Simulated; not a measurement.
Reaction R1 + R2 → P1 + P2, each structure at its B3LYP-D3(BJ)/def2-SVP stationary point, reached from a drawn start (curvature not checked).
R1, F2H6O2Si3 (SMILES F[Si](F)(O[SiH3])O[SiH3]) (charge 0, multiplicity 1, Z-matrix in Å and degrees):
```
O
Si 1 1.6237
F 2 1.6042 1 110.05
F 2 1.6068 3 106.33 1 118.59
O 2 1.6192 3 109.67 4 118.97
Si 1 1.6730 2 146.36 3 89.24
Si 5 1.6739 2 141.79 3 121.66
H 7 1.4846 5 107.54 2 176.94
H 6 1.4854 1 107.58 2 -161.64
H 6 1.4880 9 110.01 1 118.99
H 7 1.4885 8 110.22 5 -119.58
H 6 1.4886 9 110.23 10 121.19
H 7 1.4891 8 110.16 11 -120.94
```
P1: FH7O3Si3 (SMILES O[Si](F)(O[SiH3])O[SiH3]), charge 0, multiplicity 1.
P2: HF (SMILES F), charge 0, multiplicity 1.
R2: H2O (SMILES O), charge 0, multiplicity 1.

P less R. No zero-point or thermal terms. One arrangement of each flexible species, with no search for the lowest.

Cores are frozen in the correlated methods.

Codes used: the program with Gaussian orbitals. All values are computed, each at the level named.

Problem. Predict the reaction energy from SCS-MP2/aug-cc-pV(T+d)Z.

Solution. 39 kJ/mol

Problem. Estimate the reaction energy that CCSD(T)/aug-cc-pV(D+d)Z returns for this input.

Solution. 37 kJ/mol

Problem. Give the reaction energy at the level HF/aug-cc-pV(T+d)Z.

Solution. 44 kJ/mol
